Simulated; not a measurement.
Effect of the nuclear size on the astatine ion At3+, [Hg] 6p2. Calculated with a radial shooting solver on a logarithmic mesh with Libxc functionals: Dirac Kohn-Sham, exchange-only LDA, spin-unpolarised, spherical densities, finite nucleus; open shells are shared between the two j in proportion to 2j + 1; Fermi nuclear charge, rms radius 5.5391 fm. The rms radius is varied about that value; shifts are against it.

rms radius (fm)	total energy shift (eV)	density at nucleus (e/bohr^3)	1s1/2 shift (meV)	2s1/2 shift (meV)	5p1/2 shift (meV)	6s1/2 shift (meV)	6p1/2 shift (meV)	6p3/2 shift (meV)	7s1/2 (empty) shift (meV)
4.5476	-58.1	3.828e+06	-22900	-3590	0.350	-7.34	0.574	1.01	-1.74
5.2455	-17.8	3.579e+06	-7050	-1100	0.105	-2.25	0.176	0.311	-0.535
5.5391	0	3.489e+06	0.000	0.000	0.000	0.000	0.000	0.000	0.000
6.0432	31.8	3.348e+06	12600	1970	-0.183	4.02	-0.313	-0.554	0.954
6.3533	52.1	3.27e+06	20600	3220	-0.298	6.58	-0.513	-0.907	1.56

Slopes of the eigenvalues against <r^2> in GHz/fm^2, as finite differences over the two radii next to the reference (eigenvalue slopes, not the field-shift constants of lines): 1s1/2 527000, 2s1/2 82400, 5p1/2 -7.75, 6s1/2 168, 6p1/2 -13.1, 6p3/2 -23.2, 7s1/2 (empty) 40.0.

Run times: 5 timed runs behind this took 0.23 s of wall time each, on one thread (processor not recorded).
